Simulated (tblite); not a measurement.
C5H13FSi2.
Numbering: `[CH3:1][CH2:2][SiH2:3][CH2:4]/[CH:5]=[C:6](/[F:7])[SiH3:8]` (hydrogens: H9, H10, H11 on C1; H12, H13 on C2; H14, H15 on Si3; H16, H17 on C4; H18 on C5; H19, H20, H21 on Si8)

Geometry (GFN2-xTB, Å), atoms numbered from 1 in this order:
```xyz
21
C5H13FSi2 angstrom
C     -2.7569    0.4309   -1.4055
C     -1.3549    0.3538   -0.8112
Si    -1.3500    0.2379    1.0853
C      0.4634    0.0700    1.6849
C      1.0859   -1.1563    1.1389
C      2.0216   -1.1658    0.1966
F      2.4517   -2.3946   -0.2377
Si     2.8929    0.2797   -0.6563
H     -2.7171    0.4908   -2.4919
H     -3.2823    1.3082   -1.0356
H     -3.3368   -0.4480   -1.1350
H     -0.7878    1.2311   -1.1290
H     -0.8379   -0.5118   -1.2306
H     -1.9254    1.4460    1.6917
H     -2.1184   -0.9324    1.5311
H      1.0374    0.9474    1.3882
H      0.4614    0.0232    2.7737
H      0.7113   -2.0972    1.5248
H      1.9117    1.0892   -1.3858
H      3.5504    1.1086    0.3588
H      3.8710   -0.2938   -1.5760
```

Computed with GFN2-xTB (tblite): harmonic, unscaled wavenumbers at the GFN2-xTB geometry, gas phase. Errors from tens to a few hundred cm⁻¹ against measured bands are possible. Modes of hydrogen on silicon can be 10 to 20 % off. One conformer, not necessarily the lowest.

Harmonic wavenumbers (cm⁻¹): 33.8, 44.7, 54.3, 69.1, 101.1, 133.7, 188.7, 221.2, 264.0, 304.8, 336.3, 348.9, 435.7, 479.9, 557.0, 566.5, 568.6, 623.3, 669.1, 697.6, 735.3, 756.0, 774.4, 777.7, 785.4, 793.9, 814.8, 873.2, 980.1, 1021.1, 1046.3, 1078.6, 1094.8, 1166.8, 1198.9, 1238.5, 1290.1, 1296.0, 1419.9, 1458.7, 1476.6, 1511.2, 1512.3, 1673.3, 2211.5, 2223.0, 2239.1, 2244.5, 2303.7, 2962.6, 2976.3, 2982.8, 2992.8, 3016.8, 3032.9, 3040.1, 3042.6.

A = 1869, B = 672.6, C = 622.5 MHz; mass 148.054 u (most abundant isotopes); point group C1, symmetry number 1.

Problem. What is the zero-point energy?

Solution. ½Σν̃ = 34370 cm⁻¹ = 411.16 kJ/mol.

Problem. Give the ideal-gas entropy at 350 K and 1 bar in the rigid-rotor, harmonic-oscillator model (classical rotation).

Solution. Translation 174.52, rotation 129.18, vibration 203.82: S = 507.5 J/(mol K).

Problem. And Cp and H(350 K) − H(0)?

Solution. Cp = 221.53 J/(mol K), of which vibrations give 188.27 (their classical limit is 57 R = 473.9); H(350 K) − H(0) = 46.60 kJ/mol without the zero-point energy, 34.96 from vibrations.

Problem. Blend soft modes into free rotors: weight 1/[1 + (100 cm⁻¹/ν̃)⁴] for the oscillator and the rest for a rotor with moment μB/(μ + B), μ = h/(8π²ν), B = 10⁻⁴⁴ kg m². What vibrational entropy results?

Solution. 179.13 J/(mol K) in place of 203.82, which changes −T·S at 350 K by +8.64 kJ/mol.

Problem. Which modes carry the vibrational entropy at 350 K?

Solution. 33.8 cm⁻¹: 24.73; 44.7 cm⁻¹: 22.41; 54.3 cm⁻¹: 20.80; 69.1 cm⁻¹: 18.81; 101.1 cm⁻¹: 15.67; 133.7 cm⁻¹: 13.39 J/(mol K); the other 51 give 88.00 together.

Problem. How do the functions run with temperature in this model?

Solution. 
| T (K) | S (J/(mol K)) | Cp (J/(mol K)) | H − H(0) (kJ/mol) | G − H(0) (kJ/mol) | ln q(vib) |
| --- | --- | --- | --- | --- | --- |
| 100 | 323.9 | 96.2 | 6.72 | -25.67 | 3.36 |
| 200 | 405.9 | 146.7 | 18.83 | -62.34 | 7.20 |
| 300 | 475.2 | 198.1 | 36.10 | -106.46 | 10.77 |
| 500 | 596.9 | 280.0 | 84.43 | -214.00 | 17.52 |
| 800 | 746.8 | 357.4 | 181.06 | -416.40 | 26.77 |
| 1000 | 830.4 | 391.3 | 256.11 | -574.31 | 32.35 |

q(vib) and H(0) count from the zero-point level.

Hindered rotation and anharmonicity are outside this model. Other conformers, if any are populated, would add a mixing term that is left out. The structure is chiral; the term R ln 2 for an equal mix with its mirror image is left out.

Timing: the GFN2-xTB harmonic vibrations run behind this (21 atoms in its input) took 1.7 s of wall time on one thread of Arm Neoverse N1, with a peak memory of 0.18 GiB. The host was shared with other jobs, which can slow a run.
